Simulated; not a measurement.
All-electron atom: the krypton ion Kr+ in [Ar] 3d10 4s2 4p5. Method: scalar-relativistic Kohn-Sham, BLYP, spin-polarised, spherical densities, point nucleus; open shells are filled with parallel spins first; computed with a radial shooting solver on a logarithmic mesh with Libxc functionals.

Unscreened Slater integrals over Kohn-Sham orbitals (hartree). They are taken over the spin-up orbitals.

| integral | value |
|---|---|
| F0(4p,4p) | 0.49480 |
| F2(4p,4p) | 0.25760 |
| F0(4p,4s) | 0.53478 |
| G1(4p,4s) | 0.35398 |
| F0(4p,3d) | 0.64764 |
| F2(4p,3d) | 0.13306 |
| G1(4p,3d) | 0.043900 |
| G3(4p,3d) | 0.040666 |
| F0(4s,4s) | 0.58727 |
| F0(4s,3d) | 0.75082 |
| G2(4s,3d) | 0.063276 |
| F0(3d,3d) | 1.6490 |
| F2(3d,3d) | 0.79214 |
| F4(3d,3d) | 0.49890 |

Derived for the open shells (J is the average intra-shell exchange parameter used in DFT+U). 4p: J = F2/5 = 0.05152 hartree.

Cost: the run behind this took 0.17 s of wall time on one thread (processor not recorded).
